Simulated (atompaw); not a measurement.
# Pseudopotential generation for scandium: PAW (atompaw), PBE, scalar-relativistic.

Input for atompaw 4.2.0.5:

```
Sc 21
GGA-PBE scalarrelativistic loggrid 1500 logderivrange -2 5 176
4 4 3 0 0 0
4 0 1.75
4 1 0.25
3 2 1
0 0 0
c
c
c
v
c
c
v
v
2
3.00 2.20 2.15 2.05
y
1.2
n
y
0.8
n
y
1
n
bloechl sinc
bessel
PWSCFOUT
UPFDX 0.0125d0 UPFXMIN -7.d0 UPFZMESH 21.d0
END
```

Command:

```bash
atompaw < Sc.input > Sc.log
```

The program printed (summary file):

```
[... start of the log left out ...]

 Exchange-correlation type: GGA, Perdew-Burke-Ernzerhof

 Radial integration grid is logarithmic
 r0 =   3.8866614E-04 h =   8.1619889E-03   n =      1500 rmax =   8.0000000E+01

 Scalar relativistic calculation

 SCatom converged in   1 iterations
   nz     =  21.00
   delta  =       1.308909756473E-17

 Valence Electron Orbital energies:
  n  l      occupancy      energy
   4  0      1.7500000E+00 -3.2106215E-01
   4  1      2.5000000E-01 -1.1913462E-01
   3  2      1.0000000E+00 -2.5927664E-01

 Total energy
   Total                    :    -1528.06262848998449
   Valence                  :      -79.01246349918279

 PAW parameters:
       lmax =            2
         rc =    3.0065182933998802
        irc =         1098
   rc_shape =    2.2046750059294316
    rc_vloc =    2.1513375647043635
    rc_core =    2.0652934070126219

iter nodes cp cpmin cpmax 999 1 8.6011927E-01 -1.0000000E+02 1.8001834E+00
iter nodes del 999 1 2.8664065149365996
bsolv iter cp 1000 1.2921733822264669
iter nodes cp cpmin cpmax 1000 1 1.2921734E+00 -1.0000000E+02 1.8001834E+00
iter nodes del 1000 1 1.1885677738579736
terminating projector 1000
```

The run stopped because the iteration for the Blöchl projector did not settle.

The run took about 7.1 s on one core of a shared server CPU.
